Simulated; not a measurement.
Program: an electronic-structure code.

The input (input.yaml):

```yaml
crystal:
  periodic: [false, false, false]
  atoms:
    - { symbol: Si, position_ang: [0.0, 0.0, 0.0] }
    - { symbol: H, position_ang: [0.0, 0.0, 1.81] }
    - { symbol: O, position_ang: [1.5842, 0.0, -0.5594] }
    - { symbol: Si, position_ang: [2.4906, -1.3762, -0.8866] }
    - { symbol: H, position_ang: [1.6598, -2.3521, -1.5857] }
    - { symbol: H, position_ang: [3.6318, -1.0202, -1.7249] }
    - { symbol: H, position_ang: [2.9691, -1.9538, 0.366] }
    - { symbol: F, position_ang: [-0.7489, 1.2974, -0.5295] }
    - { symbol: F, position_ang: [-0.7489, -1.2974, -0.5295] }
    - { symbol: O, position_ang: [-1.879, 0.0, 0.6243] }
    - { symbol: Al, position_ang: [-3.1927, -0.9643, -0.0916] }
    - { symbol: H, position_ang: [-2.9236, -2.4314, -0.5488] }
    - { symbol: H, position_ang: [-4.6133, -0.3425, -0.2619] }
    - { symbol: H, position_ang: [-0.9605, 0.0, 1.7351] }
basis:
  gaussian: { orbitals: def2-SVP }
hamiltonian:
  xc: hf
neb:
  order_check: false
  images: 7
  f_tol: 0.05
  max_iterations: 8
  final_atoms:
    - { symbol: Si, position_ang: [0.0, 0.0, 0.0] }
    - { symbol: H, position_ang: [0.0, 0.0, 1.81] }
    - { symbol: O, position_ang: [1.5842, 0.0, -0.5594] }
    - { symbol: Si, position_ang: [2.4906, -1.3762, -0.8866] }
    - { symbol: H, position_ang: [1.6598, -2.3521, -1.5857] }
    - { symbol: H, position_ang: [3.6318, -1.0202, -1.7249] }
    - { symbol: H, position_ang: [2.9691, -1.9538, 0.366] }
    - { symbol: F, position_ang: [-0.7489, 1.2974, -0.5295] }
    - { symbol: F, position_ang: [-0.7489, -1.2974, -0.5295] }
    - { symbol: O, position_ang: [-1.879, 0.0, 0.6243] }
    - { symbol: Al, position_ang: [-3.1927, -0.9643, -0.0916] }
    - { symbol: H, position_ang: [-2.9236, -2.4314, -0.5488] }
    - { symbol: H, position_ang: [-4.6133, -0.3425, -0.2619] }
    - { symbol: H, position_ang: [-0.9605, 0.0, 1.7351] }
  initial_path: idpp
  relax_end_points: true
```

Run as:

```bash
$ dft run input.yaml --threads 4 --pin off --max-ram 5120MiB --backend cpu --events-out ev --progress --plain --runs-dir out
```

Question: Does this input run?

Answer: The input was rejected before any iteration.

```
Error: invalid value for `basis.gaussian`: such a run doesn't read neb.relax_end_points; remove what it names
```

Time and hardware: the run behind this (14 atoms in its input) lasted 0.02 s of wall time on 4 threads of Arm Neoverse V1. The host was shared, so the time is rough. The program was a development build.
